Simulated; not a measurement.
Reaction (formal exchange of groups at a B–C bond): `B/C=C(\C)O` + `[OH][GaH][CH]=S` → `[BH2][GaH][OH]` + `C/C(O)=C\C=S`

Calculated with an electronic-structure code (gas phase, PBE0-D4/def2-TZVP geometries, no zero-point term in ΔE). CCSD(T)/CBS adds triple-zeta CCSD(T) − MP2 to the extrapolated MP2 energy (def2 sets, frozen cores). Double bonds are as drawn, so ΔE can hold a change between cis and trans. Functionals use def2-TZVPP. B3LYP here is the variant with VWN-RPA as its local correlation; programs differ in this. For Ga outer-core shells are correlated without core-valence functions, which leaves a few kJ/mol of doubt a bond. Scalar relativity is left out up to krypton. One conformer a species, not always the lowest.

`B/C=C(\C)O`:

Cartesian coordinates in Å:
```
B -0.034 -1.862 -0.697
C 0.401 -1.010 0.466
C 0.220 0.330 0.555
C -0.428 1.213 -0.453
O 0.661 0.963 1.657
H 0.169 -3.043 -0.689
H -0.590 -1.398 -1.654
H 0.903 -1.450 1.326
H 0.279 1.980 -0.787
H -1.287 1.724 -0.005
H -0.766 0.647 -1.316
H 0.473 1.905 1.596
```

`[OH][GaH][CH]=S`:

Z-matrix (Å, degrees):
```
Ga
C 1 1.972
O 1 1.788 2 113.0
H 1 1.558 2 125.4 3 179.9
S 2 1.612 1 120.8 3 -178.7
H 2 1.093 1 120.3 3 1.1
H 3 0.959 1 115.0 2 179.8
```

`[BH2][GaH][OH]`:

Z-matrix (Å, degrees):
```
B
Ga 1 2.082
H 1 1.197 2 121.9
H 1 1.197 2 121.9 3 -179.6
O 2 1.799 1 119.8 3 -90.1
H 2 1.566 1 129.7 3 89.9
H 5 0.959 2 114.6 1 -0.0
```

`C/C(O)=C\C=S`:

```xyz
12

C    -0.930    0.193    1.024
C    -0.543   -0.134   -0.373
O    -1.563   -0.419   -1.202
C     0.705   -0.176   -0.892
C     1.893    0.095   -0.163
S     3.404    0.050   -0.770
H    -1.471   -0.649    1.469
H    -1.597    1.062    1.034
H    -0.074    0.417    1.654
H    -2.400   -0.359   -0.732
H     0.806   -0.435   -1.941
H     1.770    0.354    0.890
```

```
         level  ΔE (kJ/mol)  difference from CCSD(T)/CBS
     r2SCAN-D4         34.5                        -14.9
       PBE0-D4         36.9                        -12.5
       ωB97X-V         46.5                         -2.9
       ωB97M-V         52.4                          3.0
        B2PLYP         46.4                         -3.0
           PBE         33.6                        -15.8
        r2SCAN         34.8                        -14.6
         B3LYP         40.8                         -8.6
MP2/def2-TZVPP         52.5                          3.1
 HF/def2-QZVPP         49.6                          0.2
   CCSD(T)/CBS         49.4                            0
```

Largest T1 diagnostic among the species: 0.017.

From PBE to PBE0 (25 % exact exchange), in def2-TZVPP and without D4, ΔE moves by +3.3 kJ/mol.

CCSD(T)/CBS has its own doubt, a few kJ/mol and more with outer-core shells, so smaller differences from it don't rank the levels.

Wall-clock times of runs on species here (7 to 12 atoms): PBE0-D4/def2-TZVPP single point (4 runs), 0.85 to 3.7 s each; wB97X-V/def2-TZVPP single point (4 runs), 2.2 to 9 s each; B97M-V/def2-TZVPP single point (3 runs), 6.5 to 12 s each; MP2/def2-QZVPP single point (4 runs), 7 to 35 s each; PBE0-D4/def2-TZVP relaxation (4 runs), 7 to 59 s each; PBE0-D4/def2-TZVP vibrational analysis (3 runs), 55 s to 3.6 min each. They ran on 2 to 4 threads of various AMD EPYC, Arm Neoverse and Intel Xeon processors (where recorded). Some hosts were shared, so the times are rough. The program was a development build.
